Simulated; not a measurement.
Cm2+, configuration [Xe] 4f14 5d10 5f8 6s1 6p6 6d1 (not the ground configuration). Calculated with a radial shooting solver on a logarithmic mesh with Libxc functionals: Dirac Kohn-Sham, LDA (Slater exchange, Perdew-Zunger correlation), spin-unpolarised, spherical densities, point nucleus; open shells are shared between the two j in proportion to 2j + 1.

Normalised radial functions P(r) = r R(r) (large component), r in bohr:

r	6s1/2	6p3/2	6d5/2
0.000524	0.0524	0.0004	0.0000
0.0008333	0.0703	0.0010	0.0000
0.001325	0.0919	0.0024	0.0000
0.002108	0.1155	0.0054	0.0000
0.003352	0.1353	0.0122	0.0002
0.005332	0.1390	0.0263	0.0006
0.008412	0.1069	0.0529	0.0020
0.01338	0.0163	0.0972	0.0066
0.02128	-0.1227	0.1497	0.0199
0.03384	-0.2088	0.1609	0.0521
0.05382	-0.0627	0.0426	0.1070
0.0856	0.2511	-0.1807	0.1403
0.1361	0.1324	-0.1563	0.0389
0.2165	-0.3864	0.2487	-0.1683
0.3444	0.0629	0.1280	-0.0973
0.5477	0.5464	-0.4595	0.2585
0.8641	-0.5340	0.0477	0.1576
1.374	-1.0055	0.8576	-0.4065
2.186	-0.3738	0.6463	-0.6835
3.476	-0.0364	0.1593	-0.4627
5.529	-0.0006	0.0100	-0.1298
8.793	0.0000	0.0001	-0.0100

6s1/2: eigenvalue -69.847 eV, 5 radial nodes at r = 0.0142, 0.0591, 0.152, 0.334, 0.717 bohr, <r> = 1.35 bohr, 90 % of the charge inside 1.92 bohr. 6p3/2: eigenvalue -37.236 eV, 4 radial nodes at r = 0.0591, 0.165, 0.377, 0.845 bohr, <r> = 1.75 bohr, 90 % of the charge inside 2.52 bohr. 6d5/2: eigenvalue -14.562 eV, 3 radial nodes at r = 0.149, 0.392, 0.995 bohr, <r> = 2.64 bohr, 90 % of the charge inside 3.97 bohr.

Timing: the run behind this took 0.32 s on one thread (processor not recorded).
